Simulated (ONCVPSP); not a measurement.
Pseudopotential generation for rubidium: ONCV, LDA (Perdew-Zunger), scalar-relativistic.

| Quantity | Value |
| --- | --- |
| Element | Rb |
| Generator | ONCVPSP 4.0.1 |
| Type | optimised norm-conserving Vanderbilt (ONCV) |
| Functional | LDA (Perdew-Zunger) |
| Relativity | scalar-relativistic |
| Frozen core | [Kr] |
| Valence charge | 1 |
| Reference configuration | 5s1 |
| Partial waves | 5s: rc 3.05 bohr, ncon 4, nbas 7, qcut 2.1 1/bohr, local; p scattering state at 0.39 Ha: rc 4.30 bohr, ncon 3, nbas 5, qcut 1.6 1/bohr, 2 projectors, debl 3 Ha; d scattering state at 0.1 Ha: rc 3.05 bohr, ncon 4, nbas 7, qcut 2.9 1/bohr, 1 projector |
| Local potential | the s channel |
| Core correction | Teter function, fcfact 4.25, rcfact 1.7 |

Is a potential produced?

No. ONCVPSP 4.0.1 stopped with "test_data: must have ncon+3 <= nbas <= ncon+5, l= 1": the input breaks a rule of the program on the basis size: nbas must lie between ncon + 3 and ncon + 5.

Cost: the ONCVPSP run behind this lasted 0.02 s of wall time on one thread (processor not recorded).
